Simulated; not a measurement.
Reactions of `N[Si](N)(N)O`.

Gas-phase electronic energies from the program, PBE0-D4/def2-TZVP geometries. CCSD(T)/CBS adds triple-zeta CCSD(T) − MP2 to the extrapolated MP2 energy (def2 sets, frozen cores). Elements past krypton have def2 core potentials. For Br, Se, Te outer-core shells are correlated without core-valence functions, which leaves a few kJ/mol of doubt a bond. Scalar relativity is left out up to krypton. One conformer a species, not always the lowest. Close contacts that the SMILES don't draw, and that count in the energies: Se···B 2.31 Å in `BC(O)=[Se]`; Se···B 2.27 Å in `BC(N)=[Se]`.

| reaction | MP2/CBS(def2) (eV) | HF/CBS(def2) (eV) |
| --- | --- | --- |
| `N[Si](N)(N)O` + `CO[Si](N)([SiH3])Cl` → `N[Si](N)(N)Cl` + `CO[Si](N)(O)[SiH3]` | 0.10 | 0.08 |
| `N[Si](N)(N)O` + `[CH3][Al]([OH])[SiH3]` → `N[Si](N)(O)[SiH3]` + `[CH3][Al]([NH2])[OH]` | -0.11 | -0.02 |
| `N[Si](N)(N)O` + `NB(F)Cl` → `N[Si](N)(N)F` + `NB(O)Cl` | -0.34 | -0.36 |
| `N[Si](N)(N)O` + `C=C[Si](F)(Cl)Cl` → `C=C[Si](N)(N)O` + `N[Si](F)(Cl)Cl` | 0.05 | 0.04 |
| `N[Si](N)(N)O` + `C=C[Si](N)(N)F` → `C=C[Si](N)(N)O` + `N[Si](N)(N)F` | 0.05 | 0.06 |
| `N[Si](N)(N)O` + `O=CB(O)O` → `N[Si](N)(O)O` + `NB(O)C=O` | -0.20 | -0.23 |
| `N[Si](N)(N)O` + `BC(O)=[Se]` → `N[Si](N)(O)O` + `BC(N)=[Se]` | -1.17 | -1.30 |
| `N[Si](N)(N)O` + `FC[TeH]` → `N[Si](N)(O)F` + `NC[TeH]` | -1.23 | -1.23 |
| `N[Si](N)(N)O` + `CCC=O` → `N[SiH](N)O` + `NCCC=O` | 1.58 | 1.52 |
| `N[Si](N)(N)O` + `ClB(Br)Br` → `N[Si](N)(O)Br` + `NB(Cl)Br` | -1.05 | -1.22 |

Task: Give the CCSD(T)/CBS values in the same order. (Best estimate.)

Result: the program gave: 0.09, -0.07, -0.33, 0.05, 0.06, -0.19, -1.13, -1.18, 1.53, -1.06 eV.

Largest T1 diagnostic: 0.019, for `BC(O)=[Se]`.

Wall-clock times of runs on species here (4 to 15 atoms): PBE0-D4/def2-TZVP relaxation (28 runs), 10 to 85 s each on 2 to 4 threads, plus one NVIDIA H100 GPU for 5 of the runs; PBE0-D4/def2-TZVP vibrational analysis (23 runs), 16 s to 3.6 min each on 2 to 4 threads. They ran on various AMD EPYC, Arm Neoverse and Intel Xeon processors (where recorded). Some hosts and some GPUs were shared, so the times are rough. The program was a development build.
